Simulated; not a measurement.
Two structures of C₂H₁₀OSi, singlet, reached by relaxing down either side of one saddle point (PBE0-D4/def2-TZVP). Energies are electronic, without zero-point energy. Program: an electronic-structure code. Basis: def2-TZVPP and def2-QZVPP. Cores are frozen in the correlated methods. Extrapolation: Hartree–Fock as exp(−7.88 √X), correlation as X^−2.97. First:

```xyz
14
angstrom
Si -0.9413 -0.2231 1.5922
O 0.5946 -0.5175 1.0876
C 0.9264 -1.6462 0.3132
H -0.9049 1.0685 2.3148
H -1.4178 -1.3084 2.4957
H -1.8760 -0.1455 0.4347
H 0.7198 1.3384 -0.8937
C 0.1080 1.7233 -1.7089
H 1.9988 -1.6212 0.1135
H 0.3945 -1.6448 -0.6455
H 0.6935 -2.5787 0.8408
H -0.3191 0.8912 -2.2687
H -0.6978 2.3336 -1.3014
H 0.7213 2.3307 -2.3741
```

Second:

Si1  (-1.582, 0.613, 0.148)
O2  (1.199, -0.980, -0.676)
C3  (1.621, -1.798, 0.393)
H4  (-2.957, 1.102, 0.447)
H5  (-1.076, -0.085, 1.361)
H6  (-1.707, -0.398, -0.943)
H7  (0.401, -1.357, -1.054)
C8  (-0.463, 2.017, -0.357)
H9  (1.871, -2.814, 0.062)
H10  (0.869, -1.860, 1.189)
H11  (2.521, -1.344, 0.808)
H12  (-0.849, 2.524, -1.244)
H13  (-0.380, 2.754, 0.445)
H14  (0.532, 1.627, -0.580)
(Å)

(1) Which bonds change from the first to the second?

(2) Give the saddle point's structure and its height above each. (To be estimated.)

T1 diagnostic: at most 0.012.

Results:

(1) CH₆OSi ([CH3][O][SiH3]) + CH₄ → CH₆Si ([CH3][SiH3]) + CH₄O ([CH3][OH]); bonds formed: Si1–C8, O2–H7; bonds broken: Si1–O2, H7–C8.

(2) The calculation gives: 2.909 eV above the first and 2.002 eV above the second (CCSD(T) at an estimated basis limit (MP2 extrapolated from triple and quadruple zeta, plus CCSD(T) − MP2 in triple zeta)).
```xyz
14
angstrom
Si -0.9283 0.2761 0.6956
O 0.7781 -0.3339 0.3503
C 1.1268 -1.7122 0.2846
H -1.4560 1.5526 1.2629
H -0.9197 -0.5697 1.9481
H -1.9074 -0.4341 -0.1704
H 0.5857 0.3530 -0.5039
C -0.2159 1.5380 -0.9683
H 2.2117 -1.8050 0.3272
H 0.7485 -2.1627 -0.6361
H 0.6816 -2.2156 1.1440
H -1.2404 1.7309 -1.2910
H 0.1961 2.4570 -0.5468
H 0.3393 1.3258 -1.8964
```

Labels in which every atom is bracketed show which atoms are joined, not bond orders.

For scale, one of the runs: CCSD(T)/def2-TZVPP, 275 basis functions, launched by `dft run in.yaml --threads 8 --pin off --events-out ev --progress --plain --max-ram 19148MiB`. Time: 33 s of wall clock on 8 CPU threads of an AMD EPYC 9R45; the host was shared. Peak host memory: 7.6 GiB.
